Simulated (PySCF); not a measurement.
A species of formula C8H18Si has this rotational fingerprint, computed with PBE0-D3(BJ)/def2-SVP geometry optimisation, gas phase (PySCF 2.14.0):

| Property | Result |
| --- | --- |
| Rotational constants | A = 2007, B = 832.1, C = 700.6 MHz |
| Dipole components | \|μa\| = 0.51 D, \|μb\| = 0.70 D, \|μc\| = 0.53 D |
| Inertial defect | -137.85 u·Å² |
| κ | -0.80 |

**Question.** Which candidate fits, each taken in the one conformer that was computed?
A. `[CH3:1][CH2:2][CH2:3][C@H:4]1[CH2:5][CH2:6][CH2:7][CH2:8][SiH2:9]1` with C1–C2–C3–C4 -177°, C2–C3–C4–C5 175°, C3–C4–C5–C6 -178°, C4–C5–C6–C7 -67°, C5–C6–C7–C8 65°, C6–C7–C8–Si9 -54°
B. `[CH3:1][CH2:2][C@@H:3]([CH3:4])[C@H:5]1[CH2:6][CH2:7][C@H:8]1[SiH3:9]` with C1–C2–C3–C4 61°, C2–C3–C5–C6 58°, C3–C5–C6–C7 144°, C5–C6–C7–C8 -19°, C6–C7–C8–Si9 -100°, C3–C5–C8–C7 -144°

**Answer.** B. It is CC[C@@H](C)[C@H]1CC[C@H]1[SiH3], an asymmetric top, point group C1. The candidates at the same level (rigid rotor, commonest isotopes):

```json
{"SMILES": "CCC[C@H]1CCCC[SiH2]1", "A (MHz)": "2771", "B (MHz)": "703.8", "C (MHz)": "593.6", "μa (D)": "0.35", "μb (D)": "0.58", "μc (D)": "0.35", "Δ (u·Å²)": "-49.00", "point group": "C1", "rotor": "asymmetric top"}
{"SMILES": "CC[C@@H](C)[C@H]1CC[C@H]1[SiH3]", "A (MHz)": "2007", "B (MHz)": "832.1", "C (MHz)": "700.6", "μa (D)": "0.51", "μb (D)": "0.70", "μc (D)": "0.53", "Δ (u·Å²)": "-137.85", "point group": "C1", "rotor": "asymmetric top"}
```

`CCC[C@H]1CCCC[SiH2]1` has A 38 % too high. No structure here is proved a minimum.

Timing: of two timed runs behind this (PBE0-D3(BJ)/def2-SVP geometry optimisation; inputs of 27 atoms), the shorter took 5.5 min of wall time and the longer 7.3 min, on one thread (processor not recorded).
